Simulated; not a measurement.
Reactions of AsH6NSi (`N[AsH][SiH3]`).

Computed with an electronic-structure code on PBE0-D4/def2-TZVP structures; ΔE is electronic, products minus reactants. CCSD(T)/CBS adds triple-zeta CCSD(T) − MP2 to the extrapolated MP2 energy (def2 sets, frozen cores). This one scheme is used for every species. Double bonds are as drawn, so ΔE can hold a change between cis and trans. For As outer-core shells are correlated without core-valence functions, which leaves a few kJ/mol of doubt a bond. Scalar relativity is left out up to krypton. Each species was taken in one conformer, which may not be the lowest.

Problem. Order these by ΔE at CCSD(T)/CBS, lowest first. (Best estimate.)
A. `N[AsH][SiH3]` + `B/C=C/B` → `B[AsH]N` + `B/C=C/[SiH3]`
B. `N[AsH][SiH3]` + `BNCC` → `CC[AsH]N` + `BN[SiH3]`
C. `N[AsH][SiH3]` + H₂ → `N[AsH2]` + SiH₄
D. `N[AsH][SiH3]` + `BC[SiH3]` → `[SiH3]C[AsH][SiH3]` + `BN`
E. `N[AsH][SiH3]` → `N[AsH2]` + `[SiH2]`
F. `N[AsH][SiH3]` + `N=C(O)F` → `O/C(F)=N/[SiH3]` + `N[AsH2]`

Solution. D (-34.4 kcal/mol), B (-13.4 kcal/mol), F (-5.6 kcal/mol), C (+1.3 kcal/mol), A (+4.9 kcal/mol), E (+62.5 kcal/mol).

Largest T1 diagnostic: 0.014, for `B[AsH]N`.

Wall-clock times of runs on species here (2 to 13 atoms): PBE0-D4/def2-TZVP relaxation (16 runs), 0.15 s to 2.5 min each; PBE0-D4/def2-TZVP vibrational analysis (14 runs), 0.15 s to 3.2 min each. They ran on 2 to 4 threads of various AMD EPYC, Arm Neoverse and Intel Xeon processors (where recorded). Some hosts were shared, so the times are rough. The program was a development build.
